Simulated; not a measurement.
Reactions of C2H9BOSi, SMILES `BOC(C)[SiH3]`.

Gas-phase electronic energies from the program, PBE0-D4/def2-TZVP geometries. CBS: MP2 limit from def2 TZ/QZ plus the TZ coupled-cluster correction, frozen cores. This one scheme is used for every species, atoms too. Open shells (•) are unrestricted, without spin–orbit coupling. Spin–orbit coupling would lower the free atoms: a little for B, C, O, Si. Elements past krypton have def2 core potentials. For Te outer-core shells are correlated without core-valence functions, so the limit isn't a true one: a few kJ/mol of doubt a bond, and 10 to 20 or more in all where bonds break to atoms. One conformer a species, not always the lowest.

**Question.** Order these by ΔE at CCSD(T)/CBS, lowest first. (Estimate.)
A. `BOC(C)[SiH3]` → `BO[SiH](C)C`
B. `BOC(C)[SiH3]` → `B[SiH2]OCC`
C. `BOC(C)[SiH3]` → B• + 2 C• + 9 H• + O• + Si•
D. `BOC(C)[SiH3]` + `C=C[Si](O)(O)F` → `C=C[Si](O)(O)[SiH3]` + `BOC(C)F`
E. `BOC(C)[SiH3]` + H–F → `CC(F)[SiH3]` + `BO`
F. `BOC(C)[SiH3]` + H₂ → `BOCC` + SiH₄
G. `BOC(C)[SiH3]` + H₂Te → `CC([SiH3])[TeH]` + `BO`
H. `BOC(C)[SiH3]` + `[OH][Al]([OH])[Cl]` → `[OH][Al]([Cl])[O][SiH3]` + `BOCC`

**Answer.** A (-238.1 kJ/mol), H (-128.8 kJ/mol), G (-64.8 kJ/mol), F (-41.7 kJ/mol), E (+9.2 kJ/mol), B (+68.6 kJ/mol), D (+196.0 kJ/mol), C (+5106.9 kJ/mol).

Largest T1 diagnostic: 0.014, for B•.

Wall times of runs on species here (2 to 14 atoms): PBE0-D4/def2-TZVP relaxation (16 runs), 0.15 to 65 s each on 2 to 4 threads, plus one NVIDIA H100 GPU for one of the runs; PBE0-D4/def2-TZVP vibrational analysis (11 runs), 0.15 s to 3.8 min each on 2 to 4 threads. They ran on various AMD EPYC and Arm Neoverse processors (where recorded). Some hosts and some GPUs were shared with other jobs. The program was a development build.
